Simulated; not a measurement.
Method: r2SCAN0/cc-pVTZ // B3LYP-D3(BJ)/def2-TZVP. The run is the closed-shell singlet of linear HCCS⁺. With two electrons in a degenerate π pair, this cation has a triplet ground state, which is not computed here.

Input:
```yaml
crystal:
  periodic: [false, false, false]
  atoms:
    - { symbol: C, position_ang: [-0.744156, 0.005028, -0.08713] }
    - { symbol: C, position_ang: [0.502257, -0.003204, 0.0583] }
    - { symbol: S, position_ang: [2.054533, -0.012631, 0.235958] }
    - { symbol: H, position_ang: [-1.812635, 0.010808, -0.207129] }
basis:
  gaussian: { orbitals: cc-pVTZ }
hamiltonian:
  xc: r2scan0
total_charge: 1
```

Output:

```
Functional definition: r2SCAN0
690 factors; their error is unknown
mean field evaluation 1: about -12900.4661 eV, gradient 6.4e1 eV
mean field evaluation 2: about -12874.1656 eV, gradient 1.1e2 eV
mean field evaluation 4: about -12910.4776 eV, gradient 1.4e1 eV
mean field evaluation 8: about -12911.0605 eV, gradient 1.8e-1 eV
mean field evaluation 16: about -12911.0718 eV, gradient 4.6e-5 eV
mean field evaluation 32: about -12911.0718 eV, gradient 8.1e-2 eV
mean field evaluation 64: about -12911.0726 eV, gradient 6.8e-2 eV
mean field -12911.07183216 eV, -474.4731383930 hartree, gradient 5.1e-6 eV, S^2 0.000000; 2 other end points of the search recorded, 0 dependent functions left out
reference -12911.07183822 eV, -474.4731386156 hartree; 14, 14 occupied and 94, 94 virtual orbitals, 690 factors
Total energy: -12911.07183822 eV, -474.4731386156 hartree
```
